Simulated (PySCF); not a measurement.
# Relaxation of singlet BrOF

These are results of PySCF, PBE0, basis Br def2-TZVP, O def2-TZVP, F def2-TZVP (no relativity, density fitting), not measurements. A (50,194) grid was used.

A start displaced from a saddle point along its imaginary mode, of Cs symmetry, held to at least that symmetry:

```xyz
3
charge 0 multiplicity 1, angstrom
Br    0.0156   -0.0429   -0.0829
O    -0.0411    0.1128   -1.7650
F    -0.0304    0.0835    1.8303
```

Optimiser trace:
```json
{"step": "0", "E − E(last) (kJ/mol)": "148.67", "largest gradient (Eh/bohr)": "0.02237"}
{"step": "1", "E − E(last) (kJ/mol)": "107.07", "largest gradient (Eh/bohr)": "0.02735"}
{"step": "2", "E − E(last) (kJ/mol)": "64.37", "largest gradient (Eh/bohr)": "0.05306"}
{"step": "3", "E − E(last) (kJ/mol)": "19.56", "largest gradient (Eh/bohr)": "0.03990"}
{"step": "4", "E − E(last) (kJ/mol)": "5.24", "largest gradient (Eh/bohr)": "0.03373"}
{"step": "5", "E − E(last) (kJ/mol)": "1.57", "largest gradient (Eh/bohr)": "0.01506"}
{"step": "6", "E − E(last) (kJ/mol)": "0.06", "largest gradient (Eh/bohr)": "0.00231"}
{"step": "7", "E − E(last) (kJ/mol)": "0.00", "largest gradient (Eh/bohr)": "0.00058"}
{"step": "8", "E − E(last) (kJ/mol)": "0.00", "largest gradient (Eh/bohr)": "0.00003"}
```

It ends at Cs with Br–F 1.793 Å, Br–O 1.632 Å; F–Br–O 107.5°. No frequency check is given, so it may be a saddle point. Other isomers or separated fragments may lie lower.

Final geometry:
Z-matrix (Å, degrees; charge 0 multiplicity 1):
```
Br
O  1 1.6320
F  1 1.7926 2 107.55
```

The relaxation took roughly 30 core-seconds on a shared host.
